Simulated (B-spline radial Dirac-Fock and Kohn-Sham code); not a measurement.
# Ionisation of each subshell: Lr³⁹⁺

System: Lr³⁹⁺ in the configuration [Kr] 4d10 4f14 5s2 5p2; nuclear rms radius 5.9465 fm (A = 266).

These are calculated numbers from an atomic code on a B-spline grid; the model is ΔSCF Dirac-Fock with Breit, self-energy and vacuum polarisation, finite nucleus, configuration average. Correlation energy is missing from these numbers. Energies are counted from the vacuum level.

All terms are in eV, carry their sign (relaxation lowers the binding energy) and add up to the binding energy; ⟨r⟩ is the mean radius of the orbital in the initial state.

```tsv
subshell	−ε (Koopmans)	relaxation	Gaunt	retardation	self-energy	vacuum polarisation	binding energy	⟨r⟩ (bohr)
K	155565.1	-96.43	-796.00	77.45	-550.64	164.82	154364.3	0.011
L1	31698.6	-50.09	-104.17	8.58	-98.09	28.98	31483.8	0.047
L2	30722.6	-56.81	-172.95	14.50	-15.09	5.22	30497.4	0.037
L3	23882.0	-48.13	-102.03	25.96	-9.16	-0.79	23747.9	0.049
M1	9352.6	-22.37	-22.60	2.06	-23.11	6.94	9293.5	0.123
M2	8903.7	-24.20	-36.42	2.48	-4.22	1.40	8842.7	0.115
M3	7261.6	-19.82	-21.16	5.63	-2.61	-0.25	7223.4	0.136
M4	6576.3	-23.59	-16.50	1.78	1.26	-0.29	6539.0	0.116
M5	6270.0	-22.22	-11.95	1.93	0.52	-0.26	6238.0	0.122
N1	3502.8	-5.42	-6.36	0.64	-6.55	1.98	3487.1	0.263
N2	3290.3	-5.77	-9.92	0.70	-1.10	0.39	3274.6	0.260
N3	2823.4	-4.11	-5.50	1.58	-0.67	-0.09	2814.6	0.296
N4	2493.6	-4.61	-3.76	0.40	0.38	-0.10	2486.0	0.288
N5	2410.6	-4.15	-2.59	0.46	0.18	-0.09	2404.4	0.298
N6	1981.9	-5.20	-1.13	0.05	0.38	-0.07	1976.0	0.277
N7	1958.3	-4.93	-0.56	0.06	0.29	-0.07	1953.1	0.282
O1	1687.1	-0.63	-2.21	0.23	-2.19	0.66	1682.9	0.498
O2,3	1492.9	-0.49	-2.37	0.46	-0.27	0.02	1490.2	0.558
```

For the deepest level, K (1s), the Breit terms make up -0.465 % of the binding energy, QED -0.250 % and orbital relaxation -0.062 %.

Spin-orbit splittings: 2p 6749.6 eV, 3p 1619.3 eV, 3d 301.0 eV, 4p 460.0 eV, 4d 81.54 eV, 4f 22.89 eV.

Going to the tabulated ground configuration of the next ion removes an electron from O2,3 (5p), computed at 1490.2 eV. NIST lists 1570 ± 80 eV as the ionisation energy of this species (theoretical), +79.78 eV from the computed value, within the stated uncertainty.
